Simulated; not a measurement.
**A barrier at the coupled-cluster level**

Start structure (C2H7BS, singlet), relaxed at PBE0-D4/def2-TZVP:

```xyz
11
angstrom
B -0.3944 0.1392 1.1479
C 0.5011 -0.1054 -0.1077
C -0.2557 -0.6594 -1.3148
S -0.2794 1.5371 2.2404
H 0.7029 2.2115 1.6145
H -1.2319 -0.6518 1.4770
H 1.2483 -0.8488 0.2119
H 1.0746 0.7843 -0.3878
H -0.7919 -1.5756 -1.0568
H -0.9940 0.0574 -1.6827
H 0.4204 -0.8883 -2.1418
```

The step: C₂H₇BS ([CH3][CH2][BH][SH]) → BHS ([BH][S]) + C₂H₆ (CC); bonds formed: C2–H5; bonds broken: B1–C2, S4–H5. Computed with an electronic-structure code (basis: def2-TZVPP and def2-QZVPP); correlated methods freeze the cores. Extrapolation: Hartree–Fock as exp(−7.88 √X), correlation as X^−2.97. Energies below are by CCSD(T) at an estimated basis limit (MP2 extrapolated from triple and quadruple zeta, plus CCSD(T) − MP2 in triple zeta).

What are the electronic barrier and the energy of the step, from the start structure to the end structure? (Judge from chemistry; the value comes from the calculation.)

By the calculation: Barrier 53.27 kcal/mol; step energy 10.90 kcal/mol (uphill); reverse barrier, their difference, 42.37 kcal/mol. Barrier and step energy count from the start structure, the reverse barrier from the end structure.

The saddle point: One imaginary mode of 1103i cm⁻¹.
```tsv
pair	start (Å)	saddle (Å)	end (Å)
C2–H5	2.89	1.35	1.09
B1–C2	1.56	1.77	3.62
S4–H5	1.35	1.76	3.64
```

Zero-point energy (harmonic, PBE0-D4): ZPE is 55.19 kcal/mol at the start and 53.27 kcal/mol at the saddle, so the barrier goes from 53.27 to 51.34 kcal/mol.

T1 diagnostic: at most 0.016.

Labels in which every atom is bracketed show which atoms are joined, not bond orders.

For scale, one of the runs: CCSD(T)/def2-TZVPP, 233 basis functions, launched by `dft run in.yaml --threads 4 --pin off --events-out ev --progress --plain --max-ram 9574MiB`. Time: 85 s of wall clock on 4 CPU threads of an Arm Neoverse V1; the host was shared. Peak host memory: 4.1 GiB.
